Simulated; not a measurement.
Consider the silylene formation by 1,1-elimination: `N=CC([SiH3])Cl` → `N=CCCl` + `[SiH2]`.

Computed with an electronic-structure code on PBE0-D4/def2-TZVP structures; ΔE is electronic, products minus reactants. CBS: MP2 limit from def2 TZ/QZ plus the TZ coupled-cluster correction, frozen cores. This one scheme is used for every species. One conformer a species, not always the lowest.

```json
{"species": "`N=CC([SiH3])Cl`", "CCSD(T)/CBS(def2) energy (Eh)": "-883.24207"}
{"species": "`N=CCCl`", "CCSD(T)/CBS(def2) energy (Eh)": "-592.96677"}
{"species": "`[SiH2]`", "CCSD(T)/CBS(def2) energy (Eh)": "-290.19011"}
```

**Question.** Work out ΔE.

**Answer.** ΔE = (-592.96677) + (-290.19011) − (-883.24207) = 0.08519 Eh = +53.5 kcal/mol.

Largest T1 diagnostic among the species: 0.014.

The D4 term adds +3.8 kcal/mol with B3LYP and +2.1 kcal/mol with PBE0; it sums over pairs of atoms, weighted by their polarisabilities, and B3LYP, whose exchange is more repulsive, gets the larger term. At CCSD(T), def2-SVP lies −3.8 kcal/mol from the extrapolated value and def2-TZVPP −1.7 kcal/mol.

B3LYP here is the variant with VWN-RPA as its local correlation; programs differ in this.

Wall times of runs on species here (3 to 11 atoms): CCSD(T)/def2-SVP single point (3 runs), 0.15 to 5.5 s each; PBE0-D4/def2-TZVP vibrational analysis (3 runs), 0.9 s to 3.1 min each. They ran on 2 to 4 threads of Arm Neoverse V1 or Arm Neoverse V2 (where recorded). Some hosts were shared with other jobs. The program was a development build.
